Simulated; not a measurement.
System: BO, charge 1, singlet. BO+ (parent SMILES [B]=O, singlet).
B3LYP-D3(BJ)/def2-TZVP minimum from the program:
```xyz
2

B      0.0000     0.0000    -0.7313
O      0.0000     0.0000     0.4571
```
Charge +1, spin multiplicity 1.

Total energies in aug-cc-pVTZ, 8 correlated electrons, 2 frozen orbitals. Open shells are spin-unrestricted; no spin-orbit coupling. Correlated methods leave the cores frozen. No relativity. The T1 diagnostic of BO+ (parent SMILES [B]=O, singlet) is 0.050 in the CCSD(T) run and 0.058 in the CCSDT(Q) run. The spin of BO+ (parent SMILES [B]=O, singlet) was assumed, and the state is the lowest solution found for it.

```tsv
method	program	energy (Eh)	minus CCSDT(Q) (mEh)
HF	unnamed code	-99.06774	333.27
MP2	unnamed code	-99.38718	13.83
CCSD	unnamed code	-99.37905	21.96
CCSD(T)	unnamed code	-99.39812	2.89
CCSDT(Q)	unnamed code	-99.40101	0.00
```

Rough core times of the program's runs on a shared machine: CCSD(T) under 20 s, CCSDT(Q) 2 min.
